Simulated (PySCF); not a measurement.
C5H7O2 (doublet state).
Cartesian coordinates in Å at the GFN2-xTB level; atoms count from 1:
```xyz
14
C5H7O2 angstrom
C      2.6342    0.1545    0.3460
C      1.2382   -0.3003    0.6725
O      0.9339   -1.3473    1.1837
O      0.3367    0.6471    0.3054
C     -0.9717    0.5132    0.5905
C     -2.1380    0.6386   -0.2894
C     -1.8946   -0.6207    0.5432
H      3.0717   -0.5297   -0.3783
H      2.6210    1.1620   -0.0577
H      3.2421    0.1192    1.2476
H     -2.9481    1.2852    0.0150
H     -1.9964    0.6051   -1.3634
H     -1.5807   -1.5365    0.0573
H     -2.5491   -0.7907    1.3857
```

The hyperfine couplings belong to this conformer and change with its torsions.

As a line formula: `CC(=O)O[C]1CC1` [radical].

Theory: PySCF, UKS B3LYP, pcH-1 on C H O, non-relativistic, mean-field spin-orbit, GIAO. The structure is a single GFN2-xTB conformer in the gas phase; no vibrational or solvent corrections. GFN2-xTB frequencies show an imaginary mode (32i cm⁻¹), so this geometry is no minimum at that level. Couplings are sensitive to structure, and on GFN2-xTB geometries they can be far from those on DFT ones. Stability of the SCF solution: not tested.

(1) Where do the isotropic ENDOR lines of H11/H12/H13/H14 and H8/H9/H10 fall at 1213.0 mT, to first order?

(2) Which pairs are centred on the nuclear Larmor frequency, and which on half the coupling?

Results:

(1) For S = 1/2 in fast tumbling each set of equivalent nuclei gives two lines, ν± = |νn ± a/2| to first order, with νn = g_N μN B/h and μN/h = 7.62259 MHz/T.

```
         nuclei  isotope     g_N  νn (MHz)  a_iso (MHz)  lower line (MHz)  upper line (MHz)
H11/H12/H13/H14       1H  5.5857     51.65        49.00             27.15             76.14
      H8/H9/H10       1H  5.5857     51.65         3.57             49.86             53.43
```

(2) Centred on νn, since |a| < 2νn: H11/H12/H13/H14 and H8/H9/H10. No pair has |a| > 2νn.

Means are taken over nuclei equivalent by connectivity, which assumes that they swap fast. The three 1H nuclei of mean +3.6 MHz run from -0.1 to 7.0 MHz in the frozen geometry. The 1H value of +49.0 MHz is a mean of couplings from 32.1 to 67.5 MHz in this one geometry, not an average over conformers.

Cost: the PySCF run behind this (14 atoms in its input) took 52 s (wall time) on one thread of Arm Neoverse V1, with a peak memory of 0.95 GiB. The host was shared with other jobs.
